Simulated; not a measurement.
Species: GeH3Te, charge 0, doublet. GeH3Te (SMILES [GeH2][TeH], doublet).
B3LYP-D3(BJ)/def2-TZVP minimum from the program:
```
Ge
H 1 1.5547
H 1 1.5560 2 108.33
Te 1 2.5778 2 104.32 3 115.57
H 4 1.6626 1 91.75 2 -162.36
```
Charge 0, spin multiplicity 2.

Atomisation energy term by term, kcal/mol (programs: the program). Open shells are spin-unrestricted; no spin-orbit coupling. Correlated methods leave the cores frozen (noble-gas shells, and filled d and f shells in the p block). Past Kr the def2 sets carry scalar-relativistic core potentials. CBS(X,Y): correlation extrapolated as X^-3, Hartree-Fock from the larger set. A bracket is a step between two methods taken in the basis named. Where a partner has so few electrons that a lower coupled-cluster level is exact, that level stands in. Spin-orbit terms, left out, reach several kcal/mol for Br and I, and more for heavier atoms.

| term | basis | kcal/mol |
|---|---|---|
| Hartree-Fock | def2-QZVPP | 174.19 |
| CCSD correlation | CBS(def2-TZVPP,def2-QZVPP) | 75.78 |
| (T) | CBS(def2-TZVPP,def2-QZVPP) | 4.55 |
| CCSDT(Q) - CCSD(T) | def2-TZVPP | 0.49 |
| sum: De |  | 255.0 |

The step beyond CCSD(T) by other levels: CCSDT(Q) in def2-SVP 0.58 kcal/mol.
